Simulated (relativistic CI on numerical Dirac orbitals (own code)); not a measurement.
**Line list: Electric-dipole lines, Og⁸²⁺**

Method of calculation: Dirac-Coulomb-Breit CI, separate exchange-only KLI orbitals for each configuration, model QED, unscaled Slater integrals (own radial code, finite nucleus).

CI space (outside the closed core [Ar] 3d10): 4s2 4p6, 4s2 4p5 4d, 4s2 4p5 4f, 4s 4p6 4d, 4s 4p6 4f, 4s2 4p5 5s, 4p6 4d2, 4p5 4d3, 4p5 4d2 4f, 4p5 4d2 5s, 4p6 4f2, 4p5 4d 4f2, 4p5 4f3, 4p5 4f2 5s. Double excitations out of closed p, d and f shells are left out; levels of such configurations are missing from the list, as are those of other unlisted configurations, and high levels can miss mixing partners.

| λ vac (Å) | Lower | Upper | A (s⁻¹) | log gf | S velocity/length |
| --- | --- | --- | --- | --- | --- |
| 5.8113 | 4s2 4p6 1S_0 [1] | 4s2 4p5 5s 1P°_1 [27] | 7.64e+13 | 0.06 | 0.96 |
| 7.5261 | 4s2 4p6 1S_0 [1] | 4s2 4p5 4d 3D°_1 [19] | 8.59e+13 | 0.34 | 0.92 |
| 7.9744 | 4s2 4p5 4d 1D°_2 [7] | 4s 4p6 4d 1D_2 [25] | 3.95e+13 | 0.27 | 0.96 |
| 7.9975 | 4s2 4p5 4f 3D_1 [10] | 4s 4p6 4f 3F°_2 [32] | 2.82e+13 | 0.13 | 1.00 |
| 8.0157 | 4s2 4p5 4d 3F°_3 [4] | 4s 4p6 4d 3D_2 [23] | 6.91e+13 | 0.52 | 0.99 |
| 8.0184 | 4s2 4p5 4f 1F_3 [15] | 4s 4p6 4f 1F°_3 [35] | 3.67e+13 | 0.39 | 0.98 |
| 8.0247 | 4s2 4p5 4f 3G_4 [11] | 4s 4p6 4f 3F°_3 [33] | 6.48e+13 | 0.64 | 0.95 |
| 8.0260 | 4s2 4p5 4d 3D°_3 [8] | 4s 4p6 4d 1D_2 [25] | 3.08e+13 | 0.17 | 0.98 |
| 8.0264 | 4s2 4p5 4f 3G_5 [14] | 4s 4p6 4f 3F°_4 [34] | 6.24e+13 | 0.73 | 0.94 |
| 8.0289 | 4s2 4p5 4d 3F°_4 [6] | 4s 4p6 4d 3D_3 [24] | 6.22e+13 | 0.62 | 1.00 |
| 8.0319 | 4s2 4p5 4d 3D°_2 [5] | 4s 4p6 4d 3D_2 [23] | 2.54e+13 | 0.09 | 0.96 |
| 8.0461 | 4s2 4p5 4d 3P°_1 [3] | 4s 4p6 4d 3D_1 [22] | 4.27e+13 | 0.09 | 0.95 |
| 8.0528 | 4s2 4p5 4f 3F_4 [16] | 4s 4p6 4f 1F°_3 [35] | 2.67e+13 | 0.26 | 0.96 |
| 8.0538 | 4s2 4p5 4f 1D_2 [17] | 4s 4p6 4f 1F°_3 [35] | 3.40e+13 | 0.37 | 0.99 |
| 8.0585 | 4s2 4p5 4f 3D_2 [12] | 4s 4p6 4f 3F°_2 [32] | 3.67e+13 | 0.25 | 1.00 |
| 8.0604 | 4s2 4p5 4f 3F_3 [13] | 4s 4p6 4f 3F°_3 [33] | 2.67e+13 | 0.26 | 1.00 |
| 8.0716 | 4s2 4p5 4d 3D°_2 [5] | 4s 4p6 4d 3D_1 [22] | 4.12e+13 | 0.08 | 0.98 |
| 8.0825 | 4s2 4p5 4f 3F_3 [13] | 4s 4p6 4f 3F°_2 [32] | 3.10e+13 | 0.18 | 0.96 |
| 8.0958 | 4s2 4p5 4f 3F_4 [16] | 4s 4p6 4f 3F°_4 [34] | 2.80e+13 | 0.39 | 1.00 |
| 8.1076 | 4s2 4p5 4d 3D°_3 [8] | 4s 4p6 4d 3D_3 [24] | 2.72e+13 | 0.27 | 0.97 |
| 8.2080 | 4s2 4p5 4d 1P°_1 [9] | 4s 4p6 4d 1D_2 [25] | 2.80e+13 | 0.15 | 1.01 |
| 20.872 | 4s2 4p5 4d 3D°_2 [5] | 4s2 4p5 4f 3F_3 [13] | 2.27e+12 | 0.02 | 0.98 |
| 21.003 | 4s2 4p5 4d 3F°_3 [4] | 4s2 4p5 4f 3G_4 [11] | 2.77e+12 | 0.22 | 1.03 |
| 21.148 | 4s2 4p6 1S_0 [1] | 4s2 4p5 4d 1P°_1 [9] | 7.99e+12 | 0.21 | 0.78 |
| 21.225 | 4p6 4d2 1G_4 [42] | 4p5 4d3 1F°_3 [106] | 6.59e+12 | 0.49 | 0.92 |
| 21.300 | 4p6 4d2 1G_4 [42] | 4p5 4d3 1G°_4 [104] | 8.10e+12 | 0.70 | 0.83 |
| 21.387 | 4p6 4d2 3F_2 [38] | 4p5 4d3 3G°_3 [71] | 7.53e+12 | 0.56 | 0.92 |
| 21.584 | 4p6 4d2 3F_4 [48] | 4p5 4d3 3F°_4 [159] | 6.86e+12 | 0.63 | 0.86 |
| 27.624 | 4s2 4p5 4d 3F°_4 [6] | 4s2 4p5 4f 3G_5 [14] | 1.32e+12 | 0.22 | 1.04 |
| 27.733 | 4s2 4p5 4d 3D°_3 [8] | 4s2 4p5 4f 3F_4 [16] | 1.19e+12 | 0.09 | 0.98 |

Terms are leading LS components. Brackets give the number of a level in order of energy, since labels repeat. The list gives strong lines, with weight on those to low levels, among the lowest 200 of 1737 levels, so that lines to higher ones, which can be the strongest, are missing. Levels whose partners in the same complex of configurations lie outside the list can be far off, and so can their lines. Rates are taken at the computed energies, electric ones in the length gauge. A velocity-to-length ratio far from 1 marks an uncertain rate.

At this charge energies of transitions that change n are usually good to better than 1 %, and those within a shell (Δn = 0) to a few per cent.

Problem. From the table, what is the radiative lifetime of 4s 4p6 4d 1D_2?

Solution. The listed rates from this level add up to about 9.83e+13 s⁻¹, 99 % of its decay; with all channels τ = 1.01e-14 s.

LS names give the leading component of a level, which can be under half, so a name can repeat, a term be missing and a line seem to break the LS rules.

Cost: the run behind this needed 2.1 s of wall time on one thread of Intel Xeon Platinum 8375C (Ice Lake). The host was shared, so the time is rough.
